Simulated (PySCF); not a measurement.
C$_{2}$H$_{3}$O$_{2}$ (SMILES CC(=O)[O-]), charge -1, singlet, at a GFN2-xTB geometry, with bond 2-1 at 1.3 times its length. Base run: CAMB3LYP/6-311G** run with PySCF.

The PySCF input:
```python
from pyscf import gto, scf, dft

mol = gto.Mole()
mol.atom = '''
    C    -0.162288    0.148188    0.003053
    O     0.279838    1.697340    0.016151
    O    -1.303649   -0.335301    0.007791
    C     1.020073   -0.907714   -0.018927
    H     1.983641   -0.400147   -0.021837
    H     0.945963   -1.549212    0.858942
    H     0.930409   -1.529823   -0.909212
'''
mol.basis = '6-311g**'
mol.charge = -1
mol.spin = 0
mol.verbose = 4
mol.build()

mf = dft.RKS(mol)
mf.xc = 'camb3lyp'
mf.kernel()
```

Variants of this job, named by their change:

```json
[
 {"change": "base", "ΔE vs base (mEh)": "0.000", "SCF cycles": "13"},
 {"change": "init_guess = 1e", "ΔE vs base (mEh)": "0.000", "SCF cycles": "18"},
 {"change": "diis_space = 20", "ΔE vs base (mEh)": "0.000", "SCF cycles": "13"},
 {"change": "level_shift = 0.5 (with mf.max_cycle = 100)", "ΔE vs base (mEh)": "0.000", "SCF cycles": "19"},
 {"change": "conv_tol = 1e-6", "ΔE vs base (mEh)": "0.000", "SCF cycles": "9"},
 {"change": "init_guess = sap", "ΔE vs base (mEh)": "0.000", "SCF cycles": "14"},
 {"change": "conv_tol = 1e-4", "ΔE vs base (mEh)": "0.001", "SCF cycles": "8"},
 {"change": "solver = newton; init_guess = 1e", "ΔE vs base (mEh)": "0.000", "SCF cycles": "-"},
 {"change": "conv_tol_grad = 1e-3", "ΔE vs base (mEh)": "0.000", "SCF cycles": "13"},
 {"change": "diis = off; damp = 0.6 (with mf.diis_start_cycle = 200; with mf.max_cycle = 150)", "ΔE vs base (mEh)": "0.000", "SCF cycles": "25"},
 {"change": "conv_tol_grad = 1e-7", "ΔE vs base (mEh)": "0.000", "SCF cycles": "17"},
 {"change": "init_guess = huckel", "ΔE vs base (mEh)": "0.000", "SCF cycles": "14"},
 {"change": "solver = newton", "ΔE vs base (mEh)": "0.000", "SCF cycles": "-"}
]
```
